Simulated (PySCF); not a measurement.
Compound: 3-cyanobenzaldehyde, C8H5NO.
Structure used (PBE0-D3(BJ)/def2-SVP), in Å, numbered top down from 1:
```xyz
15
C8H5NO angstrom
N      3.891   -1.257   -0.075
C      2.818   -0.817   -0.072
C      1.495   -0.266   -0.068
C      1.318    1.128   -0.004
C      0.038    1.670    0.000
C     -1.071    0.829   -0.059
C     -0.901   -0.557   -0.122
C     -2.082   -1.453   -0.185
O     -2.016   -2.654   -0.242
C      0.382   -1.108   -0.126
H      2.195    1.776    0.041
H     -0.092    2.753    0.049
H     -2.082    1.248   -0.056
H     -3.069   -0.924   -0.176
H      0.490   -2.194   -0.176
```

Computed with PBE0-D3(BJ)/def2-SVP geometry optimisation, gas phase (PySCF 2.14.0).

Take the most abundant isotopes and a rigid rotor. The values belong to one conformer with, in the numbering `[N:1]#[C:2][c:3]1[cH:4][cH:5][cH:6][c:7]([CH:8]=[O:9])[cH:10]1`, C6–C7–C8–O9 180°.

Question: What are A, B and C (GHz)?

Answer: Ia = 220.97, Ib = 512.44, Ic = 733.41 u·Å²; 505379 MHz·u·Å²/I gives 2287, 986.2 and 689.1 MHz, that is A = 2.2871, B = 0.9862, C = 0.6891 GHz.

Question: Classify the top.

Answer: An asymmetric top; Ray's κ = -0.628.

Question: What does the inertial defect say?

Answer: Planar: Δ = Ic − Ia − Ib = 0.00 u·Å². For a rigid frame Δ = −2 Σ m c², so it vanishes when all atoms lie in the ab plane; here none is more than 0.01 Å from it.

Question: Where do the levels up to J = 4 lie, in cm⁻¹?

Answer: Above 0(0,0):
J = 1: 1(0,1) 0.0559, 1(1,1) 0.0993, 1(1,0) 0.1092
J = 2: 2(0,2) 0.1661, 2(1,2) 0.2011, 2(1,1) 0.2309, 2(2,1) 0.3610, 2(2,0) 0.3626
J = 3: 3(0,3) 0.3280, 3(1,3) 0.3530, 3(1,2) 0.4123, 3(2,2) 0.5287, 3(2,1) 0.5360, 3(3,1) 0.7713, 3(3,0) 0.7715
J = 4: 4(0,4) 0.5381, 4(1,4) 0.5541, 4(1,3) 0.6522, 4(2,3) 0.7510, 4(2,2) 0.7717, 4(3,2) 0.9975, 4(3,1) 0.9985, 4(4,1) 1.3336, 4(4,0) 1.3336
Those of J = 1 are B + C, A + C and A + B.

Question: Which types of transition are allowed, and where do some lines up to J = 2 fall?

Answer: The dipole components are |μa| = 2.13 D, |μb| = 4.91 D, |μc| = 0.00 D; the mirror of this Cs structure is the ab plane, so μc vanishes by symmetry and there are no c-type lines. The squared components, which scale the intensities, stand as 0.19 : 1.00 (a : b). Some lines, for components of 0.1 D or more:

```csv
type,branch,"J(Ka,Kc)",MHz,lower level (cm⁻¹)
a,Q,"2(1,1) ← 2(1,2)",891,0.201
b,Q,"1(1,0) ← 1(0,1)",1598,0.056
a,R,"1(0,1) ← 0(0,0)",1675,0.000
b,R,"1(1,1) ← 0(0,0)",2976,0.000
a,R,"2(1,2) ← 1(1,1)",3053,0.099
a,R,"2(0,2) ← 1(0,1)",3305,0.056
a,R,"2(1,1) ← 1(1,0)",3648,0.109
b,Q,"2(2,0) ← 2(1,1)",3948,0.231
b,R,"2(1,2) ← 1(0,1)",4354,0.056
b,Q,"2(2,1) ← 2(1,2)",4794,0.201
b,R,"2(2,0) ← 1(1,1)",7893,0.099
```

Question: Estimate the classical rotational partition function at 10 K, 100 K and 500 K.

Answer: Point group Cs, symmetry number σ = 1; q = (√π/σ)·√((kT/h)³/(ABC)), k/h = 20836.6 MHz/K: 4280 at 10 K, 135000 at 100 K, 1510000 at 500 K.

No frequency check. No vibrational averaging or centrifugal distortion is included, and the geometry carries the error of its method. Quadrupole hyperfine structure (14N) is left out.

The run took 1.8 min of wall time on an Arm Neoverse N1 with one thread (shared host), and the process peaked at 0.78 GiB of memory. These figures are those of the optimisation.
